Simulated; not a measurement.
`C=C[Si](C)(O)F` + NH₃ → `C[Si](N)(O)F` + ethylene  (ligand exchange at the Si–C bond)

Calculated with an electronic-structure code (gas phase, PBE0-D4/def2-TZVP geometries, no zero-point term in ΔE). CCSD(T)/CBS is the MP2 limit (def2-TZVPP, def2-QZVPP) plus CCSD(T) − MP2 in def2-TZVPP, frozen cores. This one scheme is used for every species. Functionals use def2-TZVPP. One conformer a species, not always the lowest.

(1) Is it downhill or uphill in electronic energy at CCSD(T)/CBS, and by how much? (Estimate.)

(2) What do these levels give: PBE0-D4, PBE0, SCS-MP2/def2-TZVPP, CCSD/def2-TZVPP, MP2/def2-QZVPP, HF/CBS(def2)? (Estimate.)

Largest T1 diagnostic among the species: 0.011.

## Answers

(1) The program gave: Downhill: ΔE = -62.7 kJ/mol.

(2) The program gave: PBE0-D4 -59.0, PBE0 -61.7, SCS-MP2/def2-TZVPP -63.3, CCSD/def2-TZVPP -64.3, MP2/def2-QZVPP -62.5, HF/CBS(def2) -76.4 kJ/mol.

The D4 term adds +4.3 kJ/mol with B3LYP and +2.6 kJ/mol with PBE0; it sums over pairs of atoms, weighted by their polarisabilities, and B3LYP, whose exchange is more repulsive, gets the larger term. From PBE to PBE0 (25 % exact exchange), in def2-TZVPP and without D4, ΔE moves by −4.0 kJ/mol. In def2-TZVPP, CCSD(T) changes the Hartree–Fock value by +14.2 kJ/mol (the triples alone add +2.7 kJ/mol) and MP2 changes it by +14.1 kJ/mol.

B3LYP here is the variant with VWN-RPA as its local correlation; programs differ in this.

Wall-clock times of runs on species here (4 to 13 atoms): PBE0-D4/def2-TZVPP single point (4 runs), 0.46 to 1.4 s each on 2 to 4 threads, plus one NVIDIA H100 GPU for one of the runs; PBE0-D4/def2-TZVP vibrational analysis (3 runs), 7.5 to 73 s each on 2 to 4 threads. They ran on AMD EPYC 7R13 or Intel Xeon 6975P-C. The hosts and some GPUs were shared, so the times are rough. The program was a development build.
